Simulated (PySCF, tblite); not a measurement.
C6H15O2P.
Atom-mapped SMILES: `[CH3:1][O:2][CH2:3][P@:4]([CH3:5])(=[O:6])[CH:7]([CH3:8])[CH3:9]` (hydrogens: H10, H11, H12 on C1; H13, H14 on C3; H15, H16, H17 on C5; H18 on C7; H19, H20, H21 on C8; H22, H23, H24 on C9)

The geometry is computed with GFN2-xTB (gas phase).

(1) Give the optimised bond lengths and angles.

Answers

(1) 
```csv
bond,length (bohr)
C1–O2,2.666
O2–C3,2.646
C3–P4,3.536
P4–C5,3.471
P4=O6,2.781
P4–C7,3.501
C7–C8,2.879
C7–C9,2.873
"C1–H10, C1–H11, C1–H12",2.065
C3–H13,2.063
C3–H14,2.083
"C5–H15, C5–H16, C5–H17",2.054
C7–H18,2.074
"C8–H19, C8–H20, C8–H21",2.057
"C9–H22, C9–H23, C9–H24",2.056
```

Bonds in one row agree within 0.02 bohr and their mean is given. A selection of angles:
```csv
angle,degrees
O2–C1–H10,110.7
O2–C1–H11,106.3
H10–C1–H11,109.7
C1–O2–C3,113.2
O2–C3–P4,113.3
O2–C3–H13,106.5
O2–C3–H14,111.3
P4–C3–H13,110.0
P4–C3–H14,106.7
H13–C3–H14,109.0
C3–P4–C5,103.2
C3–P4–O6,113.8
C3–P4–C7,105.6
C5–P4–O6,112.0
C5–P4–C7,108.4
O6–P4–C7,113.1
P4–C5–H15,113.3
P4–C5–H16,107.7
H15–C5–H16,110.4
H16–C5–H17,108.3
P4–C7–C8,107.7
P4–C7–C9,113.9
P4–C7–H18,104.1
C8–C7–C9,112.6
C8–C7–H18,108.8
C9–C7–H18,109.3
C7–C8–H19,110.7
C7–C8–H20,109.8
H19–C8–H20,108.7
H19–C8–H21,108.3
C7–C9–H22,110.6
C7–C9–H24,109.7
H22–C9–H23,109.1
H22–C9–H24,108.3
```

Dihedral angles: C1–O2–C3–P4 -69° (synclinal); O2–C3–P4–C5 -157° (antiperiplanar); C3–P4–C7–C8 -173° (antiperiplanar).

The C–P distances run from 1.837 Å (P4–C5, drawn single) to 1.871 Å (C3–P4, drawn single), a spread of 0.034 Å. Of the pairs four or more bonds apart, P4···H12 is among the closest relative to their van der Waals radii: 2.78 Å, 93 % of the sum of Bondi's values. P4 (phosphoryl phosphorus) is distorted tetrahedral (angles from 103.2° to 113.8°).

Point group: C1 (no symmetry element, even within 0.4 Å). Its GFN2-xTB frequencies are all real (lowest 43 cm⁻¹). The numbers are those of one conformer.

One of the runs behind this, the PBE0/pcSseg-1 NMR shielding run (24 atoms in its input), needed 2.6 min of wall time on one thread (processor not recorded).
